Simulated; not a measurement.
The numbers below are computed, except where a source is named.
All-electron atom: Fm3+ in [Rn] 5f11.

Code: a radial shooting solver on a logarithmic mesh with Libxc functionals. Model: Dirac Kohn-Sham, PBE, spin-unpolarised, spherical densities, finite nucleus; open shells fill j = l - 1/2 first; Fermi nuclear charge, rms radius 5.89 fm (estimated from 0.836 A^(1/3) + 0.57 fm).

Energy parts (eV):
part                       energy
total                  -949121.09
kinetic                1221512.16
electron-nucleus      -2502375.63
Hartree                 346979.57
exchange-correlation    -15237.19

Orbitals (lengths in bohr, moments of r in powers of bohr; r(max) is where P^2 peaks):
\begin{tabular}{lrrrrrrr}
orbital & occ. & eigenvalue (eV) & <r^4> & r(max) & <r> & <1/r> & small-component weight \\ \hline
1s1/2 & 2 & -142167.1 & 1.242e-07 & 0.006922 & 0.01201 & 143.4 & 1.55e-01 \\
2s1/2 & 2 & -27455.96 & 0.00001609 & 0.04254 & 0.04948 & 37.02 & 3.72e-02 \\
2p1/2 & 2 & -26595.98 & 8.904e-06 & 0.02952 & 0.03950 & 37.10 & 3.75e-02 \\
2p3/2 & 4 & -20749.86 & 0.00001968 & 0.03955 & 0.05089 & 25.12 & 3.05e-02 \\
3s1/2 & 2 & -7131.312 & 0.0005712 & 0.1207 & 0.1294 & 13.32 & 1.29e-02 \\
3p1/2 & 2 & -6728.282 & 0.0004749 & 0.1110 & 0.1208 & 13.26 & 1.29e-02 \\
3p3/2 & 4 & -5352.139 & 0.0008437 & 0.1307 & 0.1412 & 10.07 & 1.08e-02 \\
3d3/2 & 4 & -4716.639 & 0.0005221 & 0.09983 & 0.1211 & 9.977 & 1.07e-02 \\
3d5/2 & 6 & -4452.204 & 0.0006114 & 0.1049 & 0.1270 & 9.396 & 1.03e-02 \\
4s1/2 & 2 & -1922.577 & 0.01112 & 0.2676 & 0.2792 & 5.717 & 4.85e-03 \\
4p1/2 & 2 & -1734.227 & 0.01105 & 0.2626 & 0.2760 & 5.613 & 4.75e-03 \\
4p3/2 & 4 & -1360.661 & 0.01838 & 0.2998 & 0.3147 & 4.524 & 3.95e-03 \\
4d3/2 & 4 & -1062.943 & 0.01836 & 0.2864 & 0.3084 & 4.352 & 3.74e-03 \\
4d5/2 & 6 & -996.6119 & 0.02098 & 0.2967 & 0.3195 & 4.147 & 3.55e-03 \\
4f5/2 & 6 & -604.3188 & 0.01953 & 0.2476 & 0.3022 & 3.909 & 3.21e-03 \\
4f7/2 & 8 & -585.8958 & 0.02080 & 0.2520 & 0.3075 & 3.832 & 3.13e-03 \\
5s1/2 & 2 & -463.9742 & 0.1813 & 0.5444 & 0.5675 & 2.595 & 1.68e-03 \\
5p1/2 & 2 & -385.9779 & 0.2088 & 0.5551 & 0.5842 & 2.485 & 1.58e-03 \\
5p3/2 & 4 & -289.2366 & 0.3518 & 0.6291 & 0.6655 & 2.068 & 1.28e-03 \\
5d3/2 & 4 & -174.8881 & 0.5404 & 0.6656 & 0.7271 & 1.849 & 1.06e-03 \\
5d5/2 & 6 & -160.5515 & 0.6293 & 0.6887 & 0.7547 & 1.767 & 9.94e-04 \\
6s1/2 & 2 & -88.6241 & 4.261 & 1.139 & 1.242 & 1.087 & 4.14e-04 \\
6p1/2 & 2 & -65.0199 & 6.611 & 1.229 & 1.373 & 0.9706 & 3.36e-04 \\
6p3/2 & 4 & -49.3679 & 12.91 & 1.437 & 1.621 & 0.7951 & 2.39e-04 \\
5f5/2 & 6 & -35.5462 & 3.565 & 0.8132 & 1.049 & 1.266 & 5.47e-04 \\
5f7/2 & 5 & -33.4668 & 4.102 & 0.8301 & 1.081 & 1.229 & 5.20e-04 \\
7s1/2 & 0 & -24.4842 & 127.6 & 2.699 & 2.934 & 0.4325 & 7.76e-05 \\
6d3/2 & 0 & -24.1465 & 53.50 & 1.888 & 2.258 & 0.5580 & 1.16e-04 \\
6d5/2 & 0 & -23.0130 & 63.21 & 1.979 & 2.360 & 0.5311 & 1.05e-04 \\
\end{tabular}

The highest occupied level is 5f7/2 at -33.467 eV. For comparison, the ionisation energy in NIST's Atomic Spectra Database is 39.3 eV (semi-empirical). In exact Kohn-Sham theory the highest level is minus the ionisation energy, but local and semilocal functionals leave it too shallow, through self-interaction and a potential that decays too fast; potentials with the right tail come closer. The density falls to 0.001 e/bohr^3 at r = 3.33 bohr. Summed over all electrons, <r^2> = 48.14 bohr^2, which gives a Langevin (diamagnetic) susceptibility term of -38.1 x 10^-6 cm^3/mol. The electron density at the nucleus is 1.218e+07 e/bohr^3.

Beside tabulated values, note that spin-unpolarised runs miss the spin-polarisation part of the exchange energy of open shells.

Run time: the calculation behind this took 0.17 s of wall time on one thread of AMD EPYC 7R43. The host was shared, so the time is rough.
